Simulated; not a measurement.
Mulliken charges of CH₄BFOSi, SMILES `F[SiH]1BCO1` from r2SCAN/def2-TZVPP (PBE0-D4/def2-TZVP geometry).

```json
{"atom": "F1", "x (Å)": "-1.061", "y (Å)": "2.261", "z (Å)": "0.028", "charge (e)": "-0.316"}
{"atom": "Si2", "x (Å)": "-0.042", "y (Å)": "1.156", "z (Å)": "-0.514", "charge (e)": "0.664"}
{"atom": "B3", "x (Å)": "0.759", "y (Å)": "-0.112", "z (Å)": "0.831", "charge (e)": "-0.104"}
{"atom": "C4", "x (Å)": "-0.215", "y (Å)": "-1.106", "z (Å)": "0.102", "charge (e)": "0.105"}
{"atom": "O5", "x (Å)": "-0.808", "y (Å)": "-0.260", "z (Å)": "-0.927", "charge (e)": "-0.406"}
{"atom": "H6", "x (Å)": "0.650", "y (Å)": "1.797", "z (Å)": "-1.660", "charge (e)": "-0.107"}
{"atom": "H7", "x (Å)": "1.516", "y (Å)": "-0.299", "z (Å)": "1.728", "charge (e)": "0.037"}
{"atom": "H8", "x (Å)": "0.289", "y (Å)": "-1.967", "z (Å)": "-0.359", "charge (e)": "0.063"}
{"atom": "H9", "x (Å)": "-0.999", "y (Å)": "-1.517", "z (Å)": "0.755", "charge (e)": "0.063"}
```

Task: By hand: the dipole of these point charges (1 e Å = 4.8032 D).

Result: Σ q r = (0.476, -0.369, 0.217) e Å, of length 0.640 e Å = 3.07 D.

Task: How does the dipole of the full density compare? (Estimate.)

Result: the program gave: (0.327, -0.295, 0.184) e Å, 2.29 D; the point charges give 1.34 times that, at 5° from its direction.

Point charges leave out the atoms' own dipoles, such as those of lone pairs, and Mulliken's split depends on the basis, so the two needn't agree.

Wall times of runs on this molecule (9 atoms): PBE0-D4/def2-TZVPP single point, 2.6 s; PBE0-D4/def2-TZVP relaxation, 25 s; PBE0-D4/def2-TZVP vibrational analysis, 1.7 min. They ran on 2 threads of Intel Xeon 6975P-C. The hosts were shared, so the times are rough. The program was a development build.
